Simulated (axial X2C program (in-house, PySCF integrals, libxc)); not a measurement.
**Testing model relations on AtO⁻**

A bond curve at the PBE0 level, two-component, was computed with an axial X2C code built on PySCF integrals (basis At dyall-acv3z [13s15p11d6f1g], O dyall-av3z [7s6p3d2f] (cores contracted in-house)) for the state Ω = 0 (closed shell). Its fit gives Re = 2.0365 Å, ωe = 553.8 cm⁻¹, ωexe = 3.36 cm⁻¹ and αe = 2.096e-03 cm⁻¹; the masses are 209.9871 and 15.9949 u. Two-component means X2C with spin–orbit coupling and atomic mean-field Coulomb and Gaunt terms.

Find the reduced mass, Be and the force constant.

From the PBE0 values: μ = 14.8628 u. Be = 16.8576/(μ Re²) = 0.2735 cm⁻¹. k = 5.8918×10⁻⁷ μ ωe² = 2.69 mdyn/Å.

Estimate the centrifugal constant by the Kratzer relation.

D = 4Be³/ωe² = 2.67e-07 cm⁻¹.

A Morse curve ties αe to the other constants (Pekeris). How well does that hold?

αe(Morse) = 6Be²/ωe × (√(ωexe/Be) − 1) = 2.030e-03 cm⁻¹; the PBE0 curve gives 2.096e-03 cm⁻¹, a ratio of 0.97.

Where do the fundamental and the first overtone lie?

ν(1←0) = ωe − 2ωexe = 547.1 cm⁻¹; ν(2←0) = 2ωe − 6ωexe = 1087.4 cm⁻¹.

Give B0, the J = 1←0 line in GHz and the most populated J at 300 K (kT = 208.5 cm⁻¹).

B0 = Be − αe/2 = 0.2724 cm⁻¹; 2B0 = 16.33 GHz; J(max) ≈ √(kT/2B0) − 1/2 = 19.1, so J = 19.

One determinant describes the state; a PBE0 search over occupations chose it and may have missed a lower one. The highest occupied level of some functionals is positive through self-interaction error; at Hartree–Fock it is bound.

Run time: the calculation behind this (2 atoms in its input) took 9.1 s on one thread (processor not recorded).
